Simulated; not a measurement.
A set of 12 reactions (redistribution), with CCSD(T)/CBS values in kJ/mol:

```csv
reaction,ΔE
`BSBS` + `C[SiH](Cl)CCl` → `BSBC` + `S[SiH](Cl)CCl`,22.5
`C[SiH](O)[SiH](O)O` + `O[SiH2]C#C[SiH3]` → `O[SiH](O)C#C[SiH3]` + `C[SiH](O)[SiH2]O`,-5.6
`[SiH3]C([SiH3])S` + `BC(F)Br` → `BC([SiH3])Br` + `FC([SiH3])S`,17.1
`N[SiH2][CH2][GeH3]` + `[CH3][Cd][OH]` → `O[SiH2][CH2][GeH3]` + `[CH3][Cd][NH2]`,-18.6
`CCB(F)Br` + `OB(F)Br` → `FB(F)Br` + `CCB(O)Br`,6.4
`N[SiH](O)[Si](N)(Cl)Cl` + `N[SiH2][SiH](N)Cl` → `N[Si@H](Cl)[Si@@H](N)O` + `N[SiH2][Si](N)(Cl)Cl`,-0.7
`C[CH](C)[MgH]` + `CC(C)[O][Ga]([Br])[O][SiH3]` → `C[CH](C)[Mg][CH](C)C` + `[OH][Ga]([Br])[O][SiH3]`,-26.0
`[SiH3][SnH2][SH]` + `OCSP` → `[PH2][SnH2][SH]` + `OCS[SiH3]`,-54.3
`[CH3][AlH][O]BN` + `C[SiH2]N` → `NBN` + `[CH3][AlH][O][SiH2]C`,-41.4
`FB(Cl)Cl` + `F[Si](F)(F)S` → `SB(Cl)Cl` + `F[Si](F)(F)F`,-32.5
`C[O][Ge][Cl]` + `[CH3][Al]([F])[F]` → `[F][Ge][Cl]` + `C[O][Al]([CH3])[F]`,38.3
`C[Se][Sn]([CH3])([F])[Cl]` + `FB[SiH3]` → `[CH3][Sn]([F])([F])[Cl]` + `C[Se]B[SiH3]`,52.7
```

Gas-phase electronic energies from the program, PBE0-D4/def2-TZVP geometries. CCSD(T)/CBS is the MP2 limit (def2-TZVPP, def2-QZVPP) plus CCSD(T) − MP2 in def2-TZVPP, frozen cores. This one scheme is used for every species. DFT in def2-TZVPP. B3LYP here is the variant with VWN-RPA as its local correlation; programs differ in this. Elements past krypton have def2 core potentials. For Br, Cd, Ga, Ge, Mg, Se, Sn outer-core shells are correlated without core-valence functions, which leaves a few kJ/mol of doubt a bond. Scalar relativity is left out up to krypton. One conformer a species, not always the lowest. Close contacts that the SMILES don't draw, and that count in the energies: Br···B 2.28 Å in `BC(F)Br`.

(1) Give the mean, mean absolute and largest difference (level minus CCSD(T)/CBS, kJ/mol) for: PBE-D4, r2SCAN-D4, ωB97X-V, B2PLYP, r2SCAN, B3LYP, MP2/def2-TZVPP, SCS-MP2/def2-TZVPP, CCSD/def2-TZVPP, CCSD(T)/def2-TZVPP, MP2/def2-QZVPP, SCS-MP2/def2-QZVPP, HF/CBS(def2), CCSD/CBS(def2). (Best estimate.)

The largest T1 diagnostic in the set is 0.015, for `BSBS` (customary mark 0.02).

CCSD(T)/CBS is a level of theory with its own doubt, and the functionals carry their triple-zeta basis error, so these figures describe this set and don't rank the functionals.

Answers

(1) Computed: 
```json
{"level": "PBE-D4", "mean": "3.4", "mean absolute": "5.1", "largest": "13.7"}
{"level": "r2SCAN-D4", "mean": "2.2", "mean absolute": "4.2", "largest": "11.8"}
{"level": "ωB97X-V", "mean": "2.0", "mean absolute": "4.3", "largest": "17.0"}
{"level": "B2PLYP", "mean": "0.9", "mean absolute": "2.2", "largest": "-5.6"}
{"level": "r2SCAN", "mean": "1.9", "mean absolute": "4.1", "largest": "9.7"}
{"level": "B3LYP", "mean": "1.5", "mean absolute": "3.9", "largest": "10.7"}
{"level": "MP2/def2-TZVPP", "mean": "-0.3", "mean absolute": "2.4", "largest": "5.8"}
{"level": "SCS-MP2/def2-TZVPP", "mean": "-0.2", "mean absolute": "2.0", "largest": "5.4"}
{"level": "CCSD/def2-TZVPP", "mean": "0.4", "mean absolute": "2.4", "largest": "8.9"}
{"level": "CCSD(T)/def2-TZVPP", "mean": "0.7", "mean absolute": "2.0", "largest": "8.3"}
{"level": "MP2/def2-QZVPP", "mean": "-0.9", "mean absolute": "2.4", "largest": "-5.1"}
{"level": "SCS-MP2/def2-QZVPP", "mean": "-0.8", "mean absolute": "1.4", "largest": "-3.4"}
{"level": "HF/CBS(def2)", "mean": "0.5", "mean absolute": "8.0", "largest": "23.0"}
{"level": "CCSD/CBS(def2)", "mean": "-0.3", "mean absolute": "1.3", "largest": "-5.1"}
```

Wall-clock times of runs on species here (3 to 21 atoms): PBE-D4/def2-TZVPP single point (48 runs), 0.85 to 19 s each on 2 to 4 threads, plus one NVIDIA H100 GPU for 8 of the runs; r2SCAN-D4/def2-TZVPP single point (48 runs), 1.7 to 17 s each on 2 to 4 threads, plus one NVIDIA H100 GPU for 8 of the runs; wB97X-V/def2-TZVPP single point (48 runs), 2.3 to 42 s each on 2 to 4 threads, plus one NVIDIA H100 GPU for 8 of the runs; PBE0-D4/def2-TZVP relaxation (48 runs), 5 s to 3.5 min each on 2 to 4 threads, plus one NVIDIA H100 GPU for 10 of the runs; CCSD(T)/def2-QZVPP single point, 33 s on 4 threads; PBE0-D4/def2-TZVP vibrational analysis (33 runs), 12 s to 5.4 min each on 2 to 4 threads, plus one NVIDIA H100 GPU for 2 of the runs. They ran on various AMD EPYC, Arm Neoverse and Intel Xeon processors (where recorded). Some hosts and some GPUs were shared, and the program was a development build.
